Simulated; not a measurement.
A set of 12 reactions (redistribution), with CCSD(T)/CBS values in kJ/mol:

```
                                                                                           reaction      ΔE
                          `C=[N][GeH2][NH2]` + `C[Si](C)(C)N` → `C=[N][GeH2][CH3]` + `C[Si](C)(N)N`   -46.1
`[CH3][Ge][O][SiH3]` + `[OH][Al]([OH])[O][SiH3]` → `[SiH3][O][Ge][O][SiH3]` + `[CH3][Al]([OH])[OH]`    25.9
                        `FBF` + `O=C=[N][Ge]([F])([Cl])[Cl]` → `O=C=NBF` + `[F][Ge]([F])([Cl])[Cl]`    35.2
                        `O=C[SiH2][SiH3]` + `CO[SiH2][AlH2]` → `O=C[SiH2][SiH2][AlH2]` + `CO[SiH3]`   -22.5
               `ClC[SiH2]Cl` + `[SiH3][SiH2][NH][GeH3]` → `[SiH3][SiH2]N[SiH2]Cl` + `Cl[CH2][GeH3]`   -47.8
                             `[CH3][GeH]([SH])[Cl]` + `F[SiH3]` → `[CH3][GeH]([F])[Cl]` + `[SiH3]S`    58.8
                                               `FBF` + `[CH3][AlH][Br]` → `FB(F)Br` + `[CH3][AlH2]`   118.7
                                         `FB(F)OP` + `C[CH](C)[SbH2]` → `CC(C)B(F)F` + `P[O][SbH2]`    88.0
                                                        `NB(O)F` + `BCB(C)C` → `BCB(O)F` + `CB(C)N`   -33.9
                                            `C[O][SnH2][SeH]` + `SBCl` → `[Cl][SnH2][SeH]` + `COBS`  -112.0
 `[NH2][Al]([NH2])[SiH2][SiH3]` + `FC([SiH3])S` → `[NH2][Al]([NH2])[SH]` + `FC([SiH3])[SiH2][SiH3]`  -115.6
                                           `B[BH][GeH3]` + `C=C[SiH2]S` → `BBC=C` + `S[SiH2][GeH3]`   -23.0
```

Program: an electronic-structure code. Geometries: PBE0-D4/def2-TZVP. ΔE: electronic, gas phase. CCSD(T)/CBS adds triple-zeta CCSD(T) − MP2 to the extrapolated MP2 energy (def2 sets, frozen cores). This one scheme is used for every species. DFT in def2-TZVPP. B3LYP here is the variant with VWN-RPA as its local correlation; programs differ in this. def2 core potentials past Kr. For Br, Ge, Sb, Se, Sn outer-core shells are correlated without core-valence functions, which leaves a few kJ/mol of doubt a bond. Scalar relativity is left out up to krypton. Each species was taken in one conformer, which may not be the lowest.

Question: Give the mean, mean absolute and largest difference (level minus CCSD(T)/CBS, kJ/mol) for: PBE-D4, r2SCAN-D4, ωB97X-V, ωB97M-V, PBE, r2SCAN, PBE0, B3LYP, HF/def2-TZVPP, CCSD(T)/def2-TZVPP, MP2/def2-QZVPP, SCS-MP2/def2-QZVPP, MP2/CBS(def2), CCSD/CBS(def2). (An estimate is asked.)

Answer: Computed: 
```
             level  mean  mean absolute  largest
            PBE-D4  -2.4            7.3     19.5
         r2SCAN-D4  -2.3            3.7    -10.7
           ωB97X-V  -2.4            4.3     -8.3
           ωB97M-V  -2.6            3.1     -7.2
               PBE  -2.7            8.2     21.9
            r2SCAN  -2.4            3.9    -11.9
              PBE0  -1.8            5.2     13.1
             B3LYP  -2.6            5.1    -13.0
     HF/def2-TZVPP  -0.6            7.3    -24.9
CCSD(T)/def2-TZVPP   0.8            2.0      7.1
    MP2/def2-QZVPP   0.5            2.0     -5.6
SCS-MP2/def2-QZVPP   0.1            1.2     -5.4
     MP2/CBS(def2)   0.3            2.3     -6.4
    CCSD/CBS(def2)   0.0            1.5     -4.3
```

The largest T1 diagnostic in the set is 0.016, for `O=C=NBF` (customary mark 0.02).

CCSD(T)/CBS is a level of theory with its own doubt, and the functionals carry their triple-zeta basis error, so these figures describe this set and don't rank the functionals.

Wall times of runs on species here (4 to 16 atoms): PBE-D4/def2-TZVPP single point (47 runs), 0.65 to 6 s each on 2 to 8 threads, plus one NVIDIA H100 GPU for 2 of the runs; r2SCAN-D4/def2-TZVPP single point (47 runs), 1.4 to 13 s each on 2 to 8 threads, plus one NVIDIA H100 GPU for 2 of the runs; B97M-V/def2-TZVPP single point (41 runs), 2.4 to 22 s each on 2 to 8 threads, plus one NVIDIA H100 GPU for one of the runs; MP2/def2-QZVPP single point (40 runs), 3.7 to 52 s each on 2 to 8 threads, plus one NVIDIA H100 GPU for 6 of the runs; CCSD(T)/def2-QZVPP single point (7 runs), 9 s to 6.2 min each on 2 threads, plus one NVIDIA H100 GPU for 3 of the runs; PBE0-D4/def2-TZVP vibrational analysis (40 runs), 7.5 s to 7.9 min each on 2 to 8 threads, plus one NVIDIA H100 GPU for 2 of the runs. They ran on various AMD EPYC, Arm Neoverse and Intel Xeon processors (where recorded). Some hosts and some GPUs were shared with other jobs. The program was a development build.
